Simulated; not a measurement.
Reaction (formal exchange of groups at a Ga–C bond): `C[Si@H]1N[C@@H]1[GaH2]` + `CC=O` → `C[C](=O)[GaH2]` + `C[SiH]1CN1`

Gas-phase electronic energies from the program, PBE0-D4/def2-TZVP geometries. CCSD(T)/CBS adds triple-zeta CCSD(T) − MP2 to the extrapolated MP2 energy (def2 sets, frozen cores). This one scheme is used for every species. For Ga outer-core shells are correlated without core-valence functions, which leaves a few kJ/mol of doubt a bond. Scalar relativity is left out up to krypton.

```tsv
species	CCSD/CBS(def2) energy (Eh)
`C[Si@H]1N[C@@H]1[GaH2]`	-2348.56099
`CC=O`	-153.64449
`C[C](=O)[GaH2]`	-2078.15126
`C[SiH]1CN1`	-424.04477
```

Work out ΔE.

ΔE = (-2078.15126) + (-424.04477) − (-2348.56099) − (-153.64449) = 0.00945 Eh = +0.26 eV. CCSD(T)/CBS gives +0.25 eV.

Largest T1 diagnostic among the species: 0.017.

The D4 term adds +0.04 eV with B3LYP and +0.02 eV with PBE0; it sums over pairs of atoms, weighted by their polarisabilities, and B3LYP, whose exchange is more repulsive, gets the larger term. From PBE to PBE0 (25 % exact exchange), in def2-TZVPP and without D4, ΔE moves by +0.06 eV.

B3LYP here is the variant with VWN-RPA as its local correlation; programs differ in this.

Wall-clock times of runs on species here (7 to 13 atoms): PBE0-D4/def2-TZVPP single point (4 runs), 0.75 to 3.8 s each on 2 to 4 threads, plus one NVIDIA H100 GPU for one of the runs; PBE0-D4/def2-TZVP vibrational analysis (3 runs), 21 s to 2.6 min each on 2 to 4 threads. They ran on various AMD EPYC and Arm Neoverse processors. The hosts and some GPUs were shared, and the program was a development build.
